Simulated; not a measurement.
Results of a calculation; reference values are marked as such.
S2+, configuration [Ne] 3s2 3p(up 1.75, down 0.25) (fractional occupations, a model configuration).

Level of theory: scalar-relativistic Kohn-Sham, LDA (Slater exchange, Perdew-Wang correlation), spin-polarised, spherical densities, point nucleus (a radial shooting solver on a logarithmic mesh with Libxc functionals).

Energy parts (hartree):
| part | energy |
|---|---|
| total | -396.59709 |
| kinetic | 397.83815 |
| electron-nucleus | -934.42517 |
| Hartree | 163.52612 |
| exchange-correlation | -23.53618 |

Orbitals (lengths in bohr, moments of r in powers of bohr):
orbital,occ.,eigenvalue (hartree),<r>,<r^4>,<1/r>,<r^2>
1s up,1,-89.06864,0.09715,0.0004167,15.62,0.01270
1s down,1,-89.05785,0.09715,0.0004165,15.62,0.01270
2s up,1,-8.69310,0.4806,0.1374,3.057,0.2750
2s down,1,-8.68098,0.4803,0.1366,3.058,0.2745
2p up,3,-6.70278,0.4427,0.1299,2.959,0.2452
2p down,3,-6.68774,0.4423,0.1289,2.960,0.2446
3s up,1,-1.47548,1.573,12.82,0.8787,2.840
3s down,1,-1.41004,1.582,13.31,0.8750,2.879
3p up,1.75,-1.05770,1.753,21.31,0.7723,3.577
3p down,0.25,-0.99609,1.777,22.97,0.7636,3.687

The highest occupied level is 3p down at -27.105 eV. Summed over all electrons, <r^2> = 14.94 bohr^2, which gives a Langevin (diamagnetic) susceptibility term of -11.8 x 10^-6 cm^3/mol. The density falls to 0.001 e/bohr^3 at r = 3.38 bohr. Spin moment in Bohr magnetons: 1.5.

Run on one thread of a shared host, so times are rough (Arm Neoverse V2): 0.1 s of CPU time, 0.1 s wall, 14 iterations on 2476 mesh points.
